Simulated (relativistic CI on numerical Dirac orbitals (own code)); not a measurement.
Radial Dirac CI calculation of U⁸³⁺.

Command:

```sh
python run_levels.py task.json out
```

Input:

```
atom U  Z=92  charge=83  electrons=9
nucleus A=238  rms_radius_fm=5.8571
hamiltonian dirac-coulomb  breit=on  qed=on  c_scale=1
orbitals kli  potential=per-configuration
slater_scale 1
correlation none
mixing on
grid step=0.0125 r_max=2
scf mixing=0.4 start=green max_iterations=150 tolerance=2e-08 node_fill=0.5
configurations
  [He] 2s2 2p5
  [He] 2s 2p6
  [He] 2s2 2p4 3s
end
```

Output:

```
SCF 1: [He] 2s2 2p5
 iter      energy (Ha)   residual   last orbital (Ha)
    1    -17171.917758   4.19e+00  -1070.56543
    2    -17182.570965   2.50e+00  -1019.21059
    3    -17188.269479   3.76e-02   -945.56682
    4    -17188.276145   4.32e-03   -946.00792
    5    -17188.275865   2.62e-05   -945.89751
    6    -17188.275867   4.75e-06   -945.89834
    7    -17188.275867   3.82e-08   -945.89822
    8    -17188.275867   2.61e-09   -945.89822
SCF 2: [He] 2s 2p6
 iter      energy (Ha)   residual   last orbital (Ha)
    1    -17048.810499   4.24e+00  -1070.56543
    2    -17060.095928   2.53e+00  -1018.49478
    3    -17066.138372   3.88e-02   -943.96278
    4    -17066.145333   4.92e-03   -944.41538
    5    -17066.145058   2.35e-05   -944.29336
    6    -17066.145059   4.68e-06   -944.29406
    7    -17066.145059   1.28e-07   -944.29395
    8    -17066.145059   2.83e-09   -944.29394
SCF 3: [He] 2s2 2p4 3s
 iter      energy (Ha)   residual   last orbital (Ha)
    1    -16643.956268   4.07e+00   -519.31237
    2    -16653.021376   2.44e+00   -496.67817
    3    -16657.865622   3.22e-02   -464.57201
    4    -16657.870416   3.83e-03   -464.45441
    5    -16657.870142   2.98e-05   -464.41766
    6    -16657.870142   3.03e-06   -464.41756
    7    -16657.870142   1.63e-07   -464.41753
    8    -16657.870142   1.59e-09   -464.41753
orbital energies (Ha): 1s -4592.4575  2s -1113.5344  2p1/2 -1092.4508  2p3/2 -945.8982
configuration averages (Ha): Dirac-Coulomb, Breit, QED
  2s2 2p5                     -17188.275867   24.738221   24.547255
  2s 2p6                      -17066.145059   25.171068   23.166322
  2s2 2p4 3s                  -16657.870142   22.942442   24.707261
levels: no., configuration, term, J, E (cm-1), weight
   1 2s2 2p5                2P*  3/2              0.0  1.00
   2 2s2 2p5                2P*  1/2       31580392.9  1.00
   3 2s 2p6                 2S   1/2       37122578.8  1.00
   4 2s2 2p4 3s             4P   5/2      105216495.0  0.67
   5 2s2 2p4 3s             2P   3/2      105338925.8  0.56
   6 2s2 2p4 3s             2S   1/2      105968700.2  0.66
   7 2s2 2p4 3s             4P   3/2      136997060.5  0.88
   8 2s2 2p4 3s             2P   1/2      137100899.6  0.67
   9 2s2 2p4 3s             2D   5/2      137142596.8  0.67
  10 2s2 2p4 3s             2D   3/2      137224647.0  0.66
  11 2s2 2p4 3s             4P   1/2      169404356.6  0.44
lowest total energy -17186.954121 Ha
end: converged
```

Against the reference input this run has: node fill of the KLI weights 0.5. The reference run ends at -17186.920945 Ha with Breit and QED terms.
